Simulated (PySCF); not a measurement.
# [Ra(CN)3]− at several levels of theory

Computed with PySCF 2.14.0 (density fitting, no spin-orbit coupling) at the geometry relaxed with PBE0:

```xyz
7
[Ra(CN)3]− (singlet)
Ra    0.0000    0.0000    0.0000
C     2.8577    0.0000    0.0000
N     4.0280    0.0000    0.0000
C    -1.4288    2.4748    0.0000
N    -2.0140    3.4884    0.0000
C    -1.4288   -2.4748    0.0000
N    -2.0140   -3.4884    0.0000
```

| level | basis | state | HOMO (eV) | gap (eV) | charge on Ra1 (e) | dipole about the centre of mass (D) | largest force component (eV/Å) |
| --- | --- | --- | --- | --- | --- | --- | --- |
| PBE0 | Ra CRENBL with ECP78, C def2-SVP, N def2-SVP | singlet | -4.48 | 6.07 | 1.14 | 0.00 | 0.00 |
| r2SCAN | the same | singlet | -3.27 | 4.85 | 1.15 | 0.00 | 0.55 |
| PBE0 | Ra CRENBL with ECP78, C def2-TZVP, N def2-TZVP | singlet | -4.68 | 6.17 | 1.47 | 0.00 | 0.90 |

Charges are Mulliken's, which hang on the basis. The relaxation used the grid (50, 194), these runs (75, 302) or, all-electron (x2c bases, spin-free X2C Hamiltonian), (99, 590).

Question: What does BP86 with Ra CRENBL with ECP78, C def2-SVP, N def2-SVP give here?

Answer: state singlet, HOMO (eV) -3.00, gap (eV) 4.25, charge on Ra1 (e) 1.00, dipole about the centre of mass (D) 0.00, largest force component (eV/Å) 1.54. Time: 5.1 s on 2 threads of Arm Neoverse V2, on a shared host, from an already converged density.

In the first row's basis the gap widens with exact exchange: 4.3 to 4.9 eV for BP86, r2SCAN (none); 6.1 eV for PBE0 (a fixed share).
